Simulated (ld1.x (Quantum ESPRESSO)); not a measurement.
# Np: TM pseudisation with PBE, scalar-relativistic reference atom.

```json
{
 "Element": "neptunium (Np)",
 "Generator": "ld1.x (Quantum ESPRESSO) 7.5",
 "Type": "norm-conserving Troullier–Martins (Kleinman–Bylander form)",
 "Functional": "PBE",
 "Relativity": "scalar-relativistic",
 "Frozen core": "[Xe] 4f14 5d10",
 "Valence charge": "15",
 "Reference configuration": "5f4 6s2 6p6 6d1 7s0 7p0 (charge +2)",
 "Partial waves": "6s (bound): rc 2.25 bohr; 6p (bound): rc 1.90 bohr; 6d (bound): rc 3.45 bohr; 5f (bound): rc 1.20 bohr",
 "Local potential": "the f channel",
 "Core correction": "a·sin(br)/r model core inside 0.60 bohr"
}
```

All-electron outer shells of the reference configuration (PBE, scalar-relativistic, ld1.x):

| shell | level (eV) | outermost node (bohr) | outermost maximum (bohr) |
| --- | --- | --- | --- |
| 5p | -230.65 | 0.40 | 0.69 |
| 5d | -117.94 | 0.42 | 0.78 |
| 6s | -63.28 | 0.76 | 1.32 |
| 6p | -37.26 | 0.87 | 1.58 |
| 5f | -17.51 | 0.43 | 1.02 |
| 7s | -15.17 | 1.69 | 3.13 |
| 6d | -14.31 | 1.04 | 2.24 |
| 7p | -10.23 | 2.11 | 4.08 |

Q: Estimate the cutoffs (Ry, on a coarse ladder) from which the occupation-weighted sum of valence levels, in a spherical-Bessel basis at the reference potential, stays within 10 and 1 mRy of its value at 400 Ry.

A: 140 Ry and 160 Ry.

Q: What does a ghost test show?

A: Ghost states, extra bound levels that the all-electron valence spectrum of the same l lacks: s at -306.0 eV, p at -192.0 eV, d at -59.9 eV, s at -16.2 eV. A true bound ghost makes a file unfit for plane-wave use.

Q: Which valence shell sets the plane-wave cutoff?

A: 5f: its level needs 140 Ry to come within 1 mRy, against 50 Ry for 6p.

Its largest configuration-test error is -71 meV (5f5 6s2 6p6 6d1 7s0 7p0). 4 of 7 tests not solved or not reliable. Not counted: 5f4 6s2 6p6 6d1 7s2 7p0 (solver errors, printed error -1524 eV); 5f3 6s2 6p6 6d2 7s1 7p0 (solver errors, printed error -843 eV); 5f4 6s2 6p6 6d1 7s1 7p0 (solver errors, printed error -2.8 eV); 1 more.

Timing: the calculation behind this took 6 s (wall time) on one thread (processor not recorded).
